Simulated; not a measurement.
Results of a calculation; reference values are marked as such.
Ionisation of Fm, [Rn] 5f12 7s2, to Fm+, [Rn] 5f12 7s1, under several functionals. Scalar-relativistic Kohn-Sham, spin-unpolarised, spherical densities, point nucleus; a radial shooting solver on a logarithmic mesh with Libxc functionals.

functional,E(Fm) (hartree),Exc (hartree),IE (eV),-e(HOMO) (eV),<r> HOMO (bohr),IE error (eV)
HCTH/407,-34750.6461,-568.5783,6.679,4.015,3.921,+0.179
PBE,-34733.6514,-550.9375,6.735,4.047,3.850,+0.235
RPBE,-34734.5809,-551.8752,6.604,3.955,3.885,+0.104
exchange-only B88,-34729.5304,-546.7068,6.142,3.449,3.929,-0.358
BP86,-34736.8540,-554.0984,6.926,4.217,3.822,+0.426
exchange-only PBE,-34727.2640,-544.4628,6.180,3.465,3.954,-0.320
AM05,-34717.8672,-535.3900,6.700,4.010,3.836,+0.200
"LDA (Slater exchange, Perdew-Wang correlation)",-34716.8663,-534.3758,7.006,4.257,3.795,+0.506
revPBE,-34734.3283,-551.6209,6.625,3.971,3.869,+0.125

NIST Atomic Spectra Database: 6.5 eV (semi-empirical). Closest: RPBE. The Delta-SCF values span 0.86 eV, the total energies 33.78 hartree. The highest occupied level is 7s. Spin polarisation and multiplet splitting are left out, so open shells lie too high by an amount that depends on their filling. Spin-orbit splitting is averaged out at the scalar-relativistic level.

Beside tabulated values, note that spin-unpolarised runs miss the spin-polarisation part of the exchange energy of open shells, and scalar-relativistic runs lack spin-orbit coupling.

Run times: 18 timed runs behind this needed 0.21 to 0.24 s of wall time each (median 0.22 s), on one thread (processor not recorded).
